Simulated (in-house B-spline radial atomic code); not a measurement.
Ionisation energies along the 101-electron series, configuration [Rn] 5f14 7s1, as differences of self-consistent energies. Dirac energy differences include first-order Breit, QED and recoil terms. NIST's values go from ground level to ground level; the uncertainty of those that are theory runs from under 0.1 % in few-electron ions to several per cent in heavy many-electron ones. Computed with a radial B-spline atomic code at the basis-set limit: Dirac-Hartree-Fock, average of the configuration, finite nuclei.

```json
{"ion": "No+", "configuration after": "[Rn] 5f14", "ionisation energy (eV)": "11.83", "IE/(q+1)² (eV)": "2.9576", "-ε less Coulomb ΔSCF (eV)": "0.054929", "Breit and QED recoil part (eV)": "-0.034222", "tabulated value (eV)": "12.93", "tabulated kind": "tabulated theory", "computed minus tabulated (eV)": "-1.10"}
{"ion": "Lr2+", "configuration after": "[Rn] 5f14", "ionisation energy (eV)": "20.58", "IE/(q+1)² (eV)": "2.2862", "-ε less Coulomb ΔSCF (eV)": "0.070001", "Breit and QED recoil part (eV)": "-0.051939", "tabulated value (eV)": "21.8", "tabulated kind": "tabulated theory", "computed minus tabulated (eV)": "-1.22"}
{"ion": "Rf3+", "configuration after": "[Rn] 5f14", "ionisation energy (eV)": "30.54", "IE/(q+1)² (eV)": "1.9089", "-ε less Coulomb ΔSCF (eV)": "0.08176", "Breit and QED recoil part (eV)": "-0.071515", "tabulated value (eV)": "31.87", "tabulated kind": "tabulated theory", "computed minus tabulated (eV)": "-1.33"}
```

Run times: 6 timed runs behind this needed 1.8 to 3.3 s of wall time each (median 2 s), on one thread (processor not recorded).
